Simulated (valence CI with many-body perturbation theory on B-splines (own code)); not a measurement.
# Hyperfine factors and g values of No51+

Computed by configuration interaction combined with many-body perturbation theory (CI+MBPT): five valence electrons over a frozen Dirac-Fock core [Kr] 4d10, radial functions for each j: 7 s, 7 p, 7 d, 7 f, 4 g, 2 h, with the one-electron correlation potential Σ1, the two-electron term Σ2, the three-electron term Σ3, Breit, model QED; selected CI, second order for the rest, scaled by the run's own slope (own B-spline code, finite nucleus).

The last digits are not significant, and no measured levels were compared; by estimate large intervals hold to a few tenths of a per cent, small ones and those within an open d or f shell to about a per cent. Among the levels kept, up to 910 cm⁻¹ of a level comes from second order outside the variational space, and about a tenth of that is noise between levels of different J, which matters for small intervals. Only levels of the ground parity were solved; by the run's estimate the other parity begins above the list, which can be wrong where configurations are misplaced.

A/g_I is the dipole constant over the nuclear g factor μ/I (μ in nuclear magnetons, uniformly magnetised nucleus), B/Q the quadrupole constant per barn. Both hold the static response of the core; the bare values leave it out. Large factors of s and p1/2 electrons are usually good to 5 to 10 %; those of open d and f shells near neutrality can be off by tens of per cent, and small factors of p3/2, d and f electrons come from cancelling terms and can be off by a factor of two or in sign, in half-filled shells by more. B is blank for J = 1/2, where it vanishes, and for nearly pure S terms. Energies count from the lowest level.

Levels are named by their leading jj configuration (3d3/2^4 stands for four electrons in 3d with j = 3/2), which in mixed levels can hold well under half, so a name can repeat and another be missing. Letters in brackets count levels of one name in rising energy.

| Level | E (eV) | g | A/g_I (MHz) | A/g_I bare | B/Q (MHz/b) | B/Q bare |
| --- | --- | --- | --- | --- | --- | --- |
| (4f5/2^5) J=5/2 | 0.000 | 0.755 | 20100 | 19400 | -20300 | -18500 |
| (4f5/2^4 4f7/2) J=7/2 [a] | 20.830 | 0.974 | 13700 | 13800 | -16800 | -15400 |
| (4f5/2^4 4f7/2) J=5/2 [a] | 22.392 | 0.908 | 16300 | 16300 | -12000 | -10800 |
| (4f5/2^4 4f7/2) J=3/2 [a] | 23.347 | 0.835 | 19400 | 19300 | -6010 | -5300 |
| (4f5/2^4 4f7/2) J=1/2 | 25.452 | -0.056 | 45100 | 41200 |  |  |
| (4f5/2^4 4f7/2) J=15/2 | 26.414 | 0.989 | 14300 | 14700 | 4870 | 3930 |
| (4f5/2^4 4f7/2) J=9/2 [a] | 27.234 | 1.002 | 13600 | 14000 | -7680 | -7120 |
| (4f5/2^4 4f7/2) J=11/2 [a] | 28.846 | 0.998 | 14000 | 14400 | -1200 | -1280 |
| (4f5/2^4 4f7/2) J=13/2 | 29.563 | 0.989 | 14300 | 14600 | -1340 | -1510 |
| (4f5/2^4 4f7/2) J=7/2 [b] | 31.217 | 1.065 | 12000 | 12700 | 1190 | 1020 |
| (4f5/2^4 4f7/2) J=9/2 [b] | 34.139 | 1.072 | 12200 | 12900 | 13800 | 12400 |
| (4f5/2^4 4f7/2) J=5/2 [b] | 36.358 | 1.241 | 7390 | 8870 | 3020 | 2590 |
| (4f5/2^4 4f7/2) J=11/2 [b] | 37.687 | 1.099 | 11800 | 12700 | 26300 | 23600 |
| (4f5/2^4 4f7/2) J=3/2 [b] | 38.998 | 1.491 | -684 | 1730 | 11400 | 10200 |
| (4f5/2^3 4f7/2^2) J=9/2 [a] | 45.717 | 1.029 | 11700 | 12000 | -13100 | -12000 |
| (4f5/2^3 4f7/2^2) J=5/2 [a] | 46.778 | 0.912 | 16500 | 16500 | -13700 | -12400 |
| (4f5/2^3 4f7/2^2) J=15/2 [a] | 47.846 | 1.055 | 12400 | 13000 | -3130 | -3200 |
| (4f5/2^3 4f7/2^2) J=3/2 [a] | 48.257 | 0.761 | 20200 | 19500 | 303 | 186 |
| (4f5/2^3 4f7/2^2) J=11/2 [a] | 48.361 | 1.041 | 12000 | 12500 | -9280 | -8500 |
| (4f5/2^3 4f7/2^2) J=7/2 [a] | 48.526 | 1.050 | 10900 | 11300 | 174 | 166 |
| (4f5/2^3 4f7/2^2) J=1/2 [a] | 48.858 | 0.197 | 42200 | 40000 |  |  |
| (4f5/2^3 4f7/2^2) J=13/2 [a] | 49.214 | 1.047 | 12300 | 12900 | -6840 | -6370 |
| (4f5/2^3 4f7/2^2) J=17/2 [a] | 49.934 | 1.016 | 13100 | 13500 | 12700 | 11300 |
| (4f5/2^4 4f7/2) J=7/2 [c] | 50.021 | 1.254 | 7380 | 8970 | 26800 | 24000 |
| (4f5/2^3 4f7/2^2) J=5/2 [b] | 51.643 | 1.149 | 8060 | 8840 | 1730 | 1630 |
| (4f5/2^3 4f7/2^2) J=7/2 [b] | 52.061 | 0.993 | 14600 | 15000 | -1720 | -1580 |
| (4f5/2^3 4f7/2^2) J=9/2 [b] | 52.592 | 1.079 | 11000 | 11700 | 11400 | 10200 |
| (4f5/2^3 4f7/2^2) J=15/2 [b] | 53.370 | 1.002 | 13500 | 13900 | 2360 | 2100 |
| (4f5/2^3 4f7/2^2) J=19/2 | 53.695 | 1.026 | 13100 | 13600 | 19500 | 17400 |
| (4f5/2^3 4f7/2^2) J=9/2 [c] | 53.796 | 1.033 | 12700 | 13200 | -958 | -914 |
| (4f5/2^3 4f7/2^2) J=21/2 | 53.854 | 1.028 | 13100 | 13700 | 26000 | 23200 |
| (4f5/2^3 4f7/2^2) J=3/2 [b] | 53.890 | 1.569 | -6480 | -4290 | 8540 | 7650 |
| (4f5/2^3 4f7/2^2) J=17/2 [b] | 54.574 | 0.997 | 14000 | 14400 | -295 | -257 |
| (4f5/2^3 4f7/2^2) J=11/2 [b] | 54.606 | 1.015 | 13600 | 14000 | -1590 | -1510 |
| (4f5/2^3 4f7/2^2) J=13/2 [b] | 54.785 | 1.000 | 14200 | 14600 | -741 | -685 |
| (4f5/2^3 4f7/2^2) J=13/2 [c] | 55.405 | 1.014 | 13200 | 13600 | 931 | 823 |
| (4f5/2^3 4f7/2^2) J=11/2 [c] | 56.522 | 1.115 | 10100 | 10900 | 23100 | 20700 |
| (4f5/2^3 4f7/2^2) J=9/2 [d] | 56.546 | 1.050 | 12700 | 13300 | 1940 | 1690 |
| (4f5/2^3 4f7/2^2) J=5/2 [c] | 56.924 | 0.845 | 18700 | 18500 | 9520 | 8520 |
| (4f5/2^3 4f7/2^2) J=15/2 [c] | 58.461 | 1.065 | 11900 | 12600 | 7890 | 6800 |

Time and hardware: the calculation behind this needed 5.3 min of wall time on one thread of Intel Xeon at 2.3 GHz. The host was shared with other jobs, which can slow a run.
